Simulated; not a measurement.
All-electron atom: Er3+ in [Xe] 4f10.75 5f0.25 (fractional occupations, a model configuration). Method: scalar-relativistic Kohn-Sham, r2SCAN, spin-unpolarised, spherical densities, finite nucleus; meta-GGA in the generalised Kohn-Sham scheme; Fermi nuclear charge, rms radius 5.2516 fm; computed with a radial shooting solver on a logarithmic mesh with Libxc functionals.

Normalised radial functions P(r) = r R(r), r in bohr:

```
   r/bohr * 4d, o 5p, + 6s (the largest magnitude, 1.46, reaches the edge; | marks zero, & curves that meet)
  0.00102                             &
 0.001188                             &
 0.001394                             &
 0.001636                             &+
  0.00192                             &+
 0.002253                             &+
 0.002623                             &+
 0.003078                             &+
 0.003612                             &+
 0.004239                             &+
 0.004974                             &+
 0.005837                             &+
 0.006795                             *&
 0.007975                             *&
 0.009358                             *&
  0.01098                             *&
  0.01289                             *&
    0.015                             *+o
  0.01761                             *+o
  0.02066                             +* o
  0.02425                             +* o
  0.02845                             + * o
  0.03312                            +| * o
  0.03887                            +|  *o
  0.04562                           + |   &
  0.05353                           + |   o *
  0.06282                           + |  o    *
  0.07313                           + | o       *
  0.08582                            +o           *
   0.1007                           o +             *
   0.1182                         o   |+             *
   0.1387                        o    | +            *
   0.1628                       o     |  +          *
   0.1895                        o    |  +      *
   0.2223                          o  |+   *
   0.2609                          *  &
   0.3062                  *        + |   o
   0.3593          *              +   |       o
   0.4183     *                   +   |        o
   0.4909  *                       +  |       o
   0.5761   *                         +   o
    0.676      *                    o |  +
   0.7933           *         o       |     +
   0.9236               o *           |      +
    1.084            o        *       |     +
    1.272           o             *   |  +
    1.493            o              *+|
    1.752               o       +    *|
    2.039                   o+        *
    2.393                 +     o     *
    2.808                +         o  *
    3.295                  +        o *
    3.867                    +       o*
    4.538                       +     &
    5.283                         +   &
      6.2                           + &
    7.275                            +&
    8.538                             &
    10.02                             &
    11.66                             &
    13.69                             &
    16.06                             &
```

4d: eigenvalue -205.38 eV, 1 radial node at r = 0.246 bohr, <r> = 0.582 bohr, 90 % of the charge inside 0.873 bohr. 5p: eigenvalue -58.697 eV, 3 radial nodes at r = 0.0878, 0.257, 0.645 bohr, <r> = 1.42 bohr, 90 % of the charge inside 2.06 bohr. 6s (empty): eigenvalue -23.593 eV, 5 radial nodes at r = 0.0246, 0.0974, 0.253, 0.584, 1.45 bohr, <r> = 3.02 bohr, 90 % of the charge inside 4.32 bohr.

Run time: the run behind this needed 0.13 s of wall time on one thread (processor not recorded).
